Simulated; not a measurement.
SiH2Me(NHtBu) (C5H15NSi). Total charge 0; singlet. Geometry PBE-D4/def2-SVP; atoms count from 1.

```xyz
22

C     1.7473    2.0899    1.9284
C    -0.6958   -0.4807   -0.6046
C    -0.4072   -1.8905   -0.0642
C    -2.2172   -0.2441   -0.6363
C    -0.1174   -0.3430   -2.0301
N    -0.0950    0.5122    0.3021
Si    1.4270    0.3958    1.1620
H     1.3471   -0.6527    2.2423
H     2.6161    0.0169    0.2983
H     2.6692    2.0680    2.5442
H     0.9046    2.3937    2.5820
H     1.8823    2.8673    1.1486
H    -0.3482    1.4689    0.0337
H    -0.8748   -2.6584   -0.7118
H     0.6834   -2.0994   -0.0395
H    -0.8040   -2.0087    0.9638
H    -2.6430   -0.3367    0.3825
H    -2.7265   -0.9695   -1.3030
H    -2.4484    0.7754   -1.0116
H     0.9797   -0.5063   -2.0243
H    -0.3073    0.6748   -2.4304
H    -0.5720   -1.0729   -2.7322
```

Another isomer (singlet) lies 0.78 eV lower at PBE0-D4/def2-TZVP; other spin states weren't run for this one.

Question: Estimate the Mulliken populations from the PBE0/def2-TZVP orbitals of the program.

Answer: 
```tsv
atom	charge (e)
C1	-0.52
C2	0.12
C3	-0.39
C4	-0.37
C5	-0.36
N6	-0.41
Si7	0.30
H8	-0.04
H9	-0.06
H10	0.14
H11	0.14
H12	0.14
H13	0.20
H14	0.12
H15	0.14
H16	0.14
H17	0.13
H18	0.11
H19	0.11
H20	0.13
H21	0.11
H22	0.11
```
Mulliken values and Mayer orders depend strongly on the basis.

Question: And the Mayer bond orders between bonded heavy atoms (over 0.3)?

Answer: C1–Si7 1.01 (1.89 Å); C2–C3 0.98 (1.54 Å); C2–C4 0.98 (1.54 Å); C2–C5 1.00 (1.54 Å); C2–N6 0.93 (1.47 Å); N6–Si7 1.16 (1.75 Å).
